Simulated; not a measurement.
Calculated with an electronic-structure code (gas phase, PBE0-D4/def2-TZVP geometries, no zero-point term in ΔE). CBS: MP2 limit from def2 TZ/QZ plus the TZ coupled-cluster correction, frozen cores. DFT in def2-TZVPP. B3LYP here is the variant with VWN-RPA as its local correlation; programs differ in this. One conformer a species, not always the lowest.

Reaction (cleavage of the B–Si bond): `B[SiH](N)F` + `NC(=O)S` → `BNC(=O)S` + `N[SiH2]F`

(1) Is it downhill or uphill in electronic energy at CCSD(T)/CBS, and by how much? (Estimate.)

(2) What do these levels give: LDA (SPW92), revPBE-D4, BHLYP-D4, CAM-B3LYP-D4, PBE, BLYP, B3LYP, r2SCANh, HF/def2-SVP, CCSD(T)/def2-TZVPP, SCS-MP2/def2-QZVPP, MP2/CBS(def2)? (An estimate is asked.)

Largest T1 diagnostic among the species: 0.016.

## Answers

(1) The calculation gave: Downhill: ΔE = -156.6 kJ/mol.

(2) The program gave: LDA (SPW92) -158.5, revPBE-D4 -146.3, BHLYP-D4 -157.9, CAM-B3LYP-D4 -159.1, PBE -148.0, BLYP -153.9, B3LYP -155.9, r2SCANh -155.3, HF/def2-SVP -166.4, CCSD(T)/def2-TZVPP -159.9, SCS-MP2/def2-QZVPP -162.3, MP2/CBS(def2) -162.9 kJ/mol.

From BLYP to BHLYP (50 % exact exchange), in def2-TZVPP and without D4, ΔE moves by −4.6 kJ/mol. Leaving LDA and LC-ωPBE aside and taking each functional with its dispersion term where it has one, the values, not all of them listed here, spread over 14.0 kJ/mol, from B2PLYP to revPBE-D4. LDA lies −10.6 kJ/mol from PBE without D4. At CCSD(T), def2-SVP lies −21.1 kJ/mol from the extrapolated value and def2-TZVPP −3.3 kJ/mol.

Wall-clock times of runs on species here (7 to 9 atoms): revPBE-D4/def2-TZVPP single point (4 runs), 1.4 to 1.8 s each; PBE0-D4/def2-TZVPP single point (4 runs), 1.8 to 2.4 s each; B3LYP-D4/def2-TZVPP single point (4 runs), 2.4 to 3.4 s each; PBE0-D4/def2-TZVP vibrational analysis (4 runs), 43 s to 1.7 min each. They ran on 2 threads of various Arm Neoverse and Intel Xeon processors (where recorded). Some hosts were shared, and the program was a development build.
